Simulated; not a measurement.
Species: Bk74+. Configuration: [Ar] 3d5.

Method: scalar-relativistic Kohn-Sham, PBE, spin-polarised, spherical densities, finite nucleus; open shells are filled with parallel spins first (spin-orbit coupling, left out, can overturn this in heavy ions); Fermi nuclear charge, rms radius 5.82 fm (estimated from 0.836 A^(1/3) + 0.57 fm); computed with a radial shooting solver on a logarithmic mesh with Libxc functionals.

Energy parts (eV):
| part | energy |
|---|---|
| total | -705799.47 |
| kinetic | 877644.22 |
| electron-nucleus | -1654883.96 |
| Hartree | 79561.63 |
| exchange-correlation | -8121.36 |

Orbitals (lengths in bohr, moments of r in powers of bohr; r(90%) holds 90 % of the orbital's charge):
| orbital | occ. | eigenvalue (eV) | r(90%) |
|---|---|---|---|
| 1s up | 1 | -137945.7 | 0.0235 |
| 1s down | 1 | -137945.3 | 0.0235 |
| 2s up | 1 | -30970.81 | 0.0824 |
| 2s down | 1 | -30939.57 | 0.0823 |
| 2p up | 3 | -26312.67 | 0.0813 |
| 2p down | 3 | -26285.12 | 0.0812 |
| 3s up | 1 | -11715.43 | 0.192 |
| 3s down | 1 | -11673.98 | 0.193 |
| 3p up | 3 | -10401.61 | 0.201 |
| 3p down | 3 | -10361.95 | 0.201 |
| 3d up | 5 | -9477.934 | 0.186 |
| 3d down | 0 | -9428.002 | 0.186 |

The highest occupied level is 3d up at -9477.9 eV. The electron density at the nucleus is 1.047e+07 e/bohr^3 (large components only). Spin moment in Bohr magnetons: 5. Summed over all electrons, <r^2> = 0.2771 bohr^2, which gives a Langevin (diamagnetic) susceptibility term of -0.219 x 10^-6 cm^3/mol.

Cost: the run behind this took 0.12 s (wall time) on one thread (processor not recorded).
